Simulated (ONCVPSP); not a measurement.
# PBE ONCV dataset for Ce, fully relativistic all-electron reference.

Ce, optimised norm-conserving Vanderbilt (ONCV), made with ONCVPSP 4.0.1 (PBE, fully relativistic). Core [Kr] 4d10, reference 4f2 5s2 5p6 6s2. Waves: 5s+6s: rc 2.20 bohr, ncon 4, nbas 7, qcut 5.4 1/bohr, 2 projectors; 5p: rc 1.80 bohr, ncon 4, nbas 7, qcut 4.3 1/bohr, 2 projectors, debl 2.5 Ha; d scattering state at 0.21 Ha: rc 1.75 bohr, ncon 5, nbas 10, qcut 5.3 1/bohr, 1 projector; 4f: rc 1.45 bohr, ncon 3, nbas 8, qcut 13.2 1/bohr, local. Local part: the f channel. Core correction: none.

Open shells are filled in proportion to 2j + 1.

All-electron outer shells of the reference configuration (PBE, scalar-relativistic, ld1.x):

```csv
shell,level (eV),outermost node (bohr),outermost maximum (bohr)
5s,-37.54,0.76,1.39
5p,-20.80,0.81,1.57
6s,-3.42,1.86,3.91
4f,-0.63,–,0.72
```

Q: Does this generation succeed?

A: No. ONCVPSP 4.0.1 stopped with "oncvpsp_r: lschvkbb convergence ERROR, n= 4 l= 3": the bound-state solver with the separable projectors failed.

The ONCVPSP run behind this lasted 3.9 s of wall time on one thread (processor not recorded).
